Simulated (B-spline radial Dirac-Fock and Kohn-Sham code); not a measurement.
**Internal conversion coefficients of Rn at 172 keV**

Z = 86 (radon), transition energy 172 keV. The computed values come from a radial finite-basis atomic code: a Dirac-Hartree-Slater potential of the neutral atom with a Latter tail (no hole, which puts coefficients of high multipoles low close above an edge), finite nucleus with surface currents. Subshells that would emit electrons below 1 keV are left out.

| subshell | electron energy (keV) | E2 | E3 | E5 | M1 | M4 |
| --- | --- | --- | --- | --- | --- | --- |
| K | 73.60 | 0.220 | 0.484 | 2.75 | 2.29 | 63.9 |
| L1 | 153.95 | 0.0391 | 0.359 | 27.7 | 0.371 | 81.3 |
| L2 | 154.66 | 0.302 | 5.31 | 466 | 0.0423 | 19.8 |
| L3 | 157.38 | 0.179 | 2.55 | 191 | 0.00263 | 152 |
| M1 | 167.52 | 0.0101 | 0.110 | 9.75 | 0.0874 | 24.8 |
| M2 | 167.84 | 0.0793 | 1.47 | 145 | 0.0111 | 6.11 |
| M3 | 168.46 | 0.0493 | 0.724 | 57.1 | 0.000699 | 49.1 |
| M4 | 168.98 | 0.000652 | 0.0191 | 25.3 | 2.98e-05 | 1.16 |
| M5 | 169.11 | 0.000392 | 0.0222 | 16.1 | 1.86e-05 | 1.77 |
| total |  | 0.926 | 11.8 | 1030 | 2.84 | 428 |

Question: For a pure E2 transition, what fraction of decays emits a photon?

Answer: 1/(1 + α) = 0.519 with the total α = 0.926; the total includes the outer subshells that are not listed.
